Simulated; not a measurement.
Harmonic frequencies (cm⁻¹) at PBE0-D4/def2-TZVP from the program: 44, 160, 289, 507, 574, 608, 650, 660, 792, 809, 970, 1014, 1018, 1098, 1149, 1262, 1380, 1470, 1663, 2237, 2244, 3041, 3086, 3206.

Each molecule was computed in one conformer, which needn't be the lowest.

Question: Which molecule is it?
A. `CC1=C[SiH]1F`
B. `C#CC(F)[SiH3]`
C. `CC1=C(Cl)[SiH2]1`
D. `FCC1=C[SiH2]1`

Answer: D.

Wall-clock times of runs on species here: PBE0-D4/def2-TZVP vibrational analysis (4 runs), 86 s to 1.9 min each. They ran on 4 threads of various Arm Neoverse and Intel Xeon processors. Shared hosts; development build.
